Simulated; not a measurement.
Basis-set extrapolation for C4H4F6O, SMILES `FC(F)C(F)COC(F)(F)F` (PBE0-D4/def2-TZVP geometry, frozen core). Multiplicity 1, RHF reference.

|  | def2-TZVPP | def2-QZVPP |
| --- | --- | --- |
| HF | -825.670504 | -825.705926 |
| MP2 correlation | -2.360018 | -2.567077 |
| CCSD(T) correlation | -2.465791 | not run |

Energies in hartree. Use E(X) = E(∞) + A·exp(−7.88·√X) for Hartree–Fock and E(X) = E(∞) + B·X^(−2.97) for correlation, with X = 3 and 4, and add CCSD(T) minus MP2 of the smaller set to the MP2 limit.

Question: What is the CCSD(T) energy at the basis-set limit?

Answer: HF limit: -825.705926 + (-0.035422) × 0.13774 = -825.71081. MP2 limit: -2.567077 + (-0.207059) × 0.74074 = -2.72045. Higher-order term: -2.465791 − (-2.360018) = -0.10577. Total: -828.53703 hartree, 10.90 eV below CCSD(T)/def2-TZVPP.

Wall-clock time of a run on this molecule: PBE0-D4/def2-TZVP vibrational analysis, 1.9 min. It ran on one NVIDIA H100 GPU, with 4 threads of AMD EPYC 7R13. Shared host and GPU; development build.
